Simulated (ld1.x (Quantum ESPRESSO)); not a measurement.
## What one change does to a pseudopotential (Pa, TM)

* Element: protactinium (Pa)
* Generator: ld1.x (Quantum ESPRESSO) 7.5
* Type: norm-conserving Troullier–Martins (Kleinman–Bylander form)
* Functional: LDA (PZ)
* Relativity: scalar-relativistic
* Frozen core: [Rn]
* Valence charge: 5
* Reference configuration: 5f1.5 6d1.5 7s2 7p0
* Partial waves: 7s (bound): rc 3.35 bohr; 7p (bound, empty): rc 4.05 bohr; 6d (bound): rc 4.20 bohr; 5f (bound): rc 1.80 bohr
* Local potential: all-electron potential smoothed inside 2.50 bohr (lloc = -1)
* Core correction: Bessel-smoothed model core inside 1.40 bohr

All-electron outer shells of the reference configuration (LDA (PZ), scalar-relativistic, ld1.x):

```csv
shell,level (eV),outermost node (bohr),outermost maximum (bohr)
6s,-47.22,0.80,1.37
6p,-23.51,0.90,1.65
7s,-4.50,1.78,3.45
5f,-3.85,0.45,1.11
6d,-2.87,1.10,2.43
7p,-1.29,2.24,4.90
```

Change: local potential all-electron potential smoothed inside 4.58 bohr (lloc = -1).

Cutoffs: the cutoffs (Ry, on a coarse ladder) from which the occupation-weighted sum of valence levels, in a spherical-Bessel basis at the reference potential, stays within 10 and 1 mRy of its value at 400 Ry; they do not see the model core or the augmentation charge, which bear on the density cutoff. Errors are all-electron minus pseudo energies relative to the spin-unpolarised reference configuration.

Question: What does the change do?

Answer: The potential gets neither clearly harder nor softer (80 Ry and 90 Ry → 80 Ry and 90 Ry); the bound ghosts move from p, s to p; of the 9 tests that both files solve, the error grows in 7 and shrinks in 0 by more than 15 % and 0.3 meV (median size 122.5 → 166.8 meV). In the separable form a ghost depends on how the local part lies against the semilocal potential of the channel, so the choice of the local part can create or remove one. The local part now departs from the all-electron potential out to 4.58 bohr, far beyond the f radius of 1.80 bohr, and whatever the projectors do not describe feels it: the likely cause.

| quantity | base | changed |
| --- | --- | --- |
| cutoff, loose | 80 Ry | 80 Ry |
| cutoff, tight | 90 Ry | 90 Ry |
| bound ghosts | s, p | p |
| error for 5f2 6d1 7s2 7p0, meV [ΔE -0.26 eV] | -122 | -167 |
| error for 5f2 6d1 7s1 7p0, meV [ΔE 6.55 eV] | -159 | -195 |
| error for 5f2 6d1 7s0 7p0, meV [ΔE 18.66 eV] | -225 | -255 |
| error for 5f2 6d1 7s0 7p1, meV [ΔE 10.53 eV] | -158 | -193 |
| error for 5f1 6d2 7s1 7p0, meV [ΔE 8.03 eV] | -71 | -131 |
| error for 5f2 6d2 7s1 7p0, meV [ΔE 1.63 eV] | -206 | -287 |
| error for 5f1 6d2 7s2 7p0, meV [ΔE 0.78 eV] | -92 | -126 |
| error for 5f1.5 6d1.5 7s2 7p0 (spin-polarised), meV [ΔE -0.64 eV] | +56 | +56 |
| error for 5f2 6d1 7s2 7p0 (spin-polarised), meV [ΔE -0.94 eV] | -58 | -97 |

 A true bound ghost makes a file unfit for plane-wave use even where its test errors are small: the radial tests pick states by their node count and pass the ghost by.

Of two timed runs behind this, the shorter needed 3.4 s of wall time and the longer 4.6 s, on one thread (processor not recorded).
